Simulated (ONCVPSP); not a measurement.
Configuration tests for radium (ONCV)

- Element: radium
- Generator: ONCVPSP 4.0.1
- Type: optimised norm-conserving Vanderbilt (ONCV)
- Functional: PBE
- Relativity: scalar-relativistic
- Frozen core: [Xe] 4f14 5d10
- Valence charge: 10
- Reference configuration: 6s2 6p6 7s2
- Partial waves: 6s+7s: rc 2.60 bohr, ncon 3, nbas 7, qcut 3.7 1/bohr, 2 projectors; 6p: rc 3.20 bohr, ncon 3, nbas 7, qcut 3.8 1/bohr, 2 projectors, debl 0.4 Ha; d scattering state at 0.31 Ha: rc 3.25 bohr, ncon 4, nbas 8, qcut 3.1 1/bohr, 3 projectors, debl 1.6 Ha
- Local potential: polynomial inside 2.15 bohr (lpopt 5, dvloc0 4 Ha)
- Core correction: none

In the p channel the program set the typed energies aside and used -0.609, 0.250 Ha. In the d channel the program set the typed energies aside and used 0.050, 1.650, 3.250 Ha.

Energies are relative to the spin-unpolarised reference configuration 6s2 6p6 7s2; without spin polarisation the order of configurations can differ from experiment.

```json
{"valence configuration": "6s2 6p6 7s1", "charge": "+1", "ΔE all-electron (eV)": "5.446", "error AE − PS (meV)": "-0.6"}
{"valence configuration": "6s2 6p6 7s0", "charge": "+2", "ΔE all-electron (eV)": "15.593", "error AE − PS (meV)": "+0.5"}
{"valence configuration": "6s2 6p6 7s1.5", "charge": "+0.5", "ΔE all-electron (eV)": "2.169", "error AE − PS (meV)": "-0.3"}
{"valence configuration": "6s2 6p6 7s0 7p1", "charge": "+1", "ΔE all-electron (eV)": "8.505", "error AE − PS (meV)": "+1.5"}
```

Run time: the ONCVPSP run behind this needed 5.6 s of wall time on one thread (processor not recorded).
